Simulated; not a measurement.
Program: an electronic-structure code. Geometries: PBE0-D4/def2-TZVP. ΔE: electronic, gas phase. CCSD(T)/CBS is the MP2 limit (def2-TZVPP, def2-QZVPP) plus CCSD(T) − MP2 in def2-TZVPP, frozen cores. Functionals use def2-TZVPP. For Ga outer-core shells are correlated without core-valence functions, which leaves a few kJ/mol of doubt a bond. Scalar relativity is left out up to krypton. Each species was taken in one conformer, which may not be the lowest.

Consider the ligand exchange at the Si–O bond: `O[SiH2]O[SiH]1C=C1` + `[NH2][GaH][OH]` → `[NH2][GaH][O][SiH2]O` + `O[SiH]1C=C1`.

```tsv
level	ΔE (kJ/mol)
PBE0-D4	-13.5
HF/def2-TZVPP	-8.4
MP2/def2-TZVPP	-13.8
SCS-MP2/def2-QZVPP	-10.6
```

(1) What does CCSD(T)/CBS give? (Estimate.)

Largest T1 diagnostic among the species: 0.014.

## Answers

(1) The calculation gave: -11.4 kJ/mol. The listed levels differ from it by -2.1, 3.0, -2.4, 0.8 kJ/mol.

The D4 term adds −3.8 kJ/mol with B3LYP and −1.9 kJ/mol with PBE0; it sums over pairs of atoms, weighted by their polarisabilities, and B3LYP, whose exchange is more repulsive, gets the larger term. In def2-TZVPP, CCSD(T) changes the Hartree–Fock value by −5.5 kJ/mol (the triples alone add −1.3 kJ/mol) and MP2 changes it by −5.4 kJ/mol.

B3LYP here is the variant with VWN-RPA as its local correlation; programs differ in this.

CCSD(T)/CBS has its own doubt, a few kJ/mol and more with outer-core shells, so smaller differences from it don't rank the levels.

Wall times of runs on species here (7 to 12 atoms): PBE0-D4/def2-TZVPP single point (4 runs), 1.8 to 4.6 s each; CCSD(T)/def2-TZVPP single point (4 runs), 26 s to 6 min each. They ran on 2 to 4 threads of Arm Neoverse V1 or Arm Neoverse V2 (where recorded). Some hosts were shared, so the times are rough. The program was a development build.
